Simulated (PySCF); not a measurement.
Geometries of 2 isomers of C3H6F3NSi, from PBE0-D3(BJ)/def2-SVP geometry optimisation, gas phase in PySCF. One conformer each, no zero-point energy, no frequencies.

Task: Which is lower in electronic energy at this level?
A.
```xyz
14
angstrom
F      2.979    0.595    0.874
C      2.488   -0.270    0.014
F      3.345   -1.215   -0.275
C      1.262   -0.167   -0.497
F      0.845   -1.105   -1.356
C      0.253    0.884   -0.173
N     -0.923    0.389    0.503
Si    -2.241   -0.425   -0.289
H      0.742    1.677    0.414
H     -0.059    1.349   -1.125
H     -0.757    0.173    1.481
H     -2.405    0.237   -1.618
H     -3.467   -0.247    0.547
H     -2.067   -1.897   -0.516
```
B.
```xyz
14
angstrom
N     -1.859    0.806   -0.121
Si    -1.367   -0.839    0.093
C      0.482   -0.949   -0.334
C      1.276    0.062    0.398
F      1.194    0.019    1.737
C      2.004    1.042   -0.142
F      2.648    1.955    0.542
F      2.160    1.195   -1.438
H     -1.433    1.530    0.447
H     -2.841    1.008   -0.273
H     -2.151   -1.671   -0.869
H     -1.558   -1.417    1.463
H      0.597   -0.793   -1.416
H      0.845   -1.966   -0.098
```

Result: B. That is `N[SiH2]CC(F)=C(F)F`, 14.9 kcal/mol below the other.

```tsv
SMILES	atoms numbered as above	E (Eh)	relative (kcal/mol)	relative (kJ/mol)	dipole (D)
N[SiH2]CC(F)=C(F)F	[NH2:1][SiH2:2][CH2:3][C:4]([F:5])=[C:6]([F:7])[F:8]	-760.64437	0.0	0.0	1.55
FC(F)=C(F)CN[SiH3]	[F:1][C:2]([F:3])=[C:4]([F:5])[CH2:6][NH:7][SiH3:8]	-760.62070	14.9	62.2	1.45
```

As drawn, the lower has an Si–C bond, which the higher lacks.

Of two timed runs behind this (PBE0-D3(BJ)/def2-SVP geometry optimisation; inputs of 14 atoms), the shorter took 3.6 min of wall time and the longer 7 min, on one thread of Arm Neoverse N1 or Intel Xeon at 2.5 GHz. The hosts were shared with other jobs.
